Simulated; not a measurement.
Ionisation of neutral polonium, [Hg] 6p4, to [Hg] 6p3 as the strength of local exchange is varied. Calculated with a radial shooting solver on a logarithmic mesh with Libxc functionals: scalar-relativistic Kohn-Sham, Slater X-alpha exchange (alpha = 2/3 is LDA exchange), no correlation, spin-polarised, spherical densities, finite nucleus; open shells are filled with parallel spins first (spin-orbit coupling, left out, can overturn this in heavy ions); Fermi nuclear charge, rms radius 5.5628 fm.

| alpha | E(Po) (hartree) | exchange (hartree) | IE (eV) | -e of the level emptied (eV) | <r> of it (bohr) |
|---|---|---|---|---|---|
| 0.561 | -22104.0730 | -320.6982 | 6.397 | 3.295 (6p) | 2.995 |
| 0.651 | -22155.9156 | -373.0451 | 6.972 | 3.827 (6p) | 2.914 |
| 0.667 | -22165.1451 | -382.3771 | 7.077 | 3.926 (6p) | 2.900 |
| 0.788 | -22235.0715 | -453.2037 | 7.900 | 4.706 (6p) | 2.801 |
| 0.875 | -22285.4887 | -504.4046 | 8.523 | 5.304 (6p) | 2.736 |
| 0.997 | -22356.3851 | -576.5921 | 9.439 | 6.196 (6p) | 2.651 |

NIST Atomic Spectra Database: 8.418 eV (measured). The Delta-SCF value meets it near alpha = 0.86. Open shells are spherical and high-spin; term and fine-structure splittings are not resolved. Spin-orbit splitting is averaged out at the scalar-relativistic level.

Time and hardware: 12 timed runs behind this took 0.21 to 0.23 s of wall time each (median 0.22 s), on one thread (processor not recorded).
